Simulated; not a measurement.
**Molecular dynamics of Br + CH4S, charge -1**

input.yaml

```yaml
crystal:
  periodic: [false, false, false]
  atoms:
    - { symbol: Br, position_ang: [0.358819, 1.333263, -2.494936] }
    - { symbol: C, position_ang: [0.217198, -0.551266, 0.655701] }
    - { symbol: S, position_ang: [-1.278125, 0.471974, 0.551888] }
    - { symbol: H, position_ang: [0.789663, -0.355054, -0.268051] }
    - { symbol: H, position_ang: [-0.030744, -1.6236, 0.712519] }
    - { symbol: H, position_ang: [0.832242, -0.282905, 1.530051] }
    - { symbol: H, position_ang: [-0.889053, 1.007688, -0.68707] }
total_charge: -1
basis:
  gaussian: { orbitals: def2-SVP }
hamiltonian:
  xc: pbe0
  dispersion: d4
md:
  timestep: 0.5
  n_steps: 300
  ensemble: nvt_nose_hoover
  temperature: 300.0
  initial_velocities: maxwell_boltzmann
  seed: 869818
  nose_hoover: { tau: 300.0, chain_length: 1 }
```

Launched with:

```bash
$ dft run input.yaml --threads 1 --pin off --max-ram 2048MiB --backend cpu --events-out ev --progress --plain --runs-dir out
```

It starts from a relaxed structure.

Output, in part (step lines, the closing report, with atoms numbered from 0; the dipole of an ion depends on the origin):

```
md step     0: t =     0.00 fs  T =   300.0 K  F+E_penalty+E_count = -81960.29021596 eV  E_kin = 0.193890 eV  conserved = -81960.09632597 eV  (25 SCF iters)
md step     1: t =     0.50 fs  T =   285.7 K  F+E_penalty+E_count = -81960.28083773 eV  E_kin = 0.184646 eV  conserved = -81960.09619144 eV  (25 SCF iters)
md step     2: t =     1.00 fs  T =   246.3 K  F+E_penalty+E_count = -81960.25486555 eV  E_kin = 0.159181 eV  conserved = -81960.09568440 eV  (25 SCF iters)
md step     3: t =     1.50 fs  T =   194.2 K  F+E_penalty+E_count = -81960.22043817 eV  E_kin = 0.125483 eV  conserved = -81960.09495510 eV  (25 SCF iters)
md step     4: t =     2.00 fs  T =   146.6 K  F+E_penalty+E_count = -81960.18900319 eV  E_kin = 0.094717 eV  conserved = -81960.09428707 eV  (25 SCF iters)
md step     5: t =     2.50 fs  T =   119.1 K  F+E_penalty+E_count = -81960.17092797 eV  E_kin = 0.076952 eV  conserved = -81960.09397674 eV  (22 SCF iters)
md step     6: t =     3.00 fs  T =   118.9 K  F+E_penalty+E_count = -81960.17101881 eV  E_kin = 0.076862 eV  conserved = -81960.09415829 eV  (21 SCF iters)
md step     7: t =     3.50 fs  T =   142.0 K  F+E_penalty+E_count = -81960.18650623 eV  E_kin = 0.091792 eV  conserved = -81960.09471696 eV  (22 SCF iters)
[... lines left out ...]
md step   297: t =   148.50 fs  T =   220.5 K  F+E_penalty+E_count = -81960.22677490 eV  E_kin = 0.142539 eV  conserved = -81960.09589880 eV  (28 SCF iters)
md step   298: t =   149.00 fs  T =   233.7 K  F+E_penalty+E_count = -81960.23516799 eV  E_kin = 0.151069 eV  conserved = -81960.09588474 eV  (28 SCF iters)
md step   299: t =   149.50 fs  T =   226.4 K  F+E_penalty+E_count = -81960.23006937 eV  E_kin = 0.146345 eV  conserved = -81960.09563368 eV  (28 SCF iters)
md step   300: t =   150.00 fs  T =   203.5 K  F+E_penalty+E_count = -81960.21479731 eV  E_kin = 0.131534 eV  conserved = -81960.09528875 eV  (25 SCF iters)
Total energy: -81960.21481799 eV, -3011.9823399321 hartree
Atom 0 at     0.355765     1.338098    -2.494308 Å, force     0.010333     0.017262    -0.061164 eV/Å
Atom 1 at     0.205997    -0.573965     0.688305 Å, force    -0.323416    -0.839280     0.963142 eV/Å
Atom 2 at    -1.262376     0.470865     0.531159 Å, force    -0.462906    -0.015381     0.212033 eV/Å
Atom 3 at     0.723415    -0.617769    -0.273332 Å, force     0.081927     0.071954    -0.312808 eV/Å
Atom 4 at    -0.101189    -1.630631     1.019210 Å, force     0.439972     1.260939    -0.384819 eV/Å
Atom 5 at     0.878485    -0.127690     1.454959 Å, force    -0.076552    -0.369674    -0.285664 eV/Å
Atom 6 at    -0.923957     1.044662    -0.692399 Å, force     0.330641    -0.125821    -0.130719 eV/Å
Dipole moment:     0.044316    -0.316785     0.473705 e Å
```

The steps, from the saved trajectory:

```csv
time (fs),T (K),potential energy less start (eV),conserved less start (meV/atom)
0,300,0.000,0.00
5,214,0.056,0.04
10,178,0.080,0.08
15,226,0.048,0.08
20,172,0.084,0.19
25,94,0.135,0.25
30,75,0.148,0.28
35,120,0.119,0.33
40,69,0.153,0.32
45,73,0.150,0.28
50,104,0.130,0.27
55,161,0.093,0.16
60,142,0.105,0.18
65,147,0.102,0.12
70,224,0.052,0.05
75,182,0.080,0.11
80,194,0.072,0.02
85,159,0.096,0.12
90,202,0.068,0.10
95,174,0.087,0.12
100,100,0.136,0.22
105,159,0.097,0.15
110,126,0.120,0.26
115,109,0.132,0.24
120,70,0.158,0.28
125,100,0.140,0.33
130,119,0.127,0.25
135,109,0.135,0.26
140,147,0.111,0.21
145,190,0.083,0.09
150,204,0.075,0.15
```

All steps were run. The conserved energy stayed within 0.36 meV per atom of its start (net change 0.15 meV per atom), so the integration is sound. The mean temperature of the second half is 51 % below the set value. A run of 0.15 ps of so small a system gives no equilibrium averages. Limits of this set-up: an anion without diffuse functions.

The same pairs are bonded in the first frame and the last. Pairs count as bonded within 1.25 times the sum of covalent radii (0.12 Å more for H–H).

Last frame:

```xyz
7
Properties=species:S:1:pos:R:3
Br 0.356 1.338 -2.494
C 0.206 -0.574 0.688
S -1.262 0.471 0.531
H 0.723 -0.618 -0.273
H -0.101 -1.631 1.019
H 0.878 -0.128 1.455
H -0.924 1.045 -0.692
```

Run time: 15 min on 1 thread of Arm Neoverse V1, with other jobs on the host, peak memory 0.17 GiB.
